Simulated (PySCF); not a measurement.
Input for PySCF:
```python
from pyscf import gto, scf, dft

mol = gto.Mole()
mol.atom = '''
    F    -0.861346   -0.632540   -1.028742
    C    -0.350356   -0.007744    0.018897
    F    -0.844074    1.218756    0.050069
    F    -0.745765   -0.640392    1.110886
    Cl    1.421341    0.031415   -0.076664
'''
mol.basis = '6-31g'
mol.charge = 0
mol.spin = 0
mol.verbose = 4
mol.build()

mf = dft.RKS(mol)
mf.xc = 'm06l'
mf.kernel()
mf.analyze()
```

**Question.** Give the total energy at the level PySCF with M06L/6-31G.

**Answer.** -797.6479 Eh

**Question.** Predict the HOMO-LUMO gap from M06L/6-31G.

**Answer.** 7.90 eV

**Question.** What number of basis functions does M06L/6-31G give?

**Answer.** 49

**Question.** What HOMO energy does M06L/6-31G give?

**Answer.** -9.03 eV

**Question.** What is the computed dipole moment (M06L/6-31G)?

**Answer.** 0.22 D

**Question.** What nuclear repulsion energy does M06L/6-31G give?

**Answer.** 250.0951 Eh
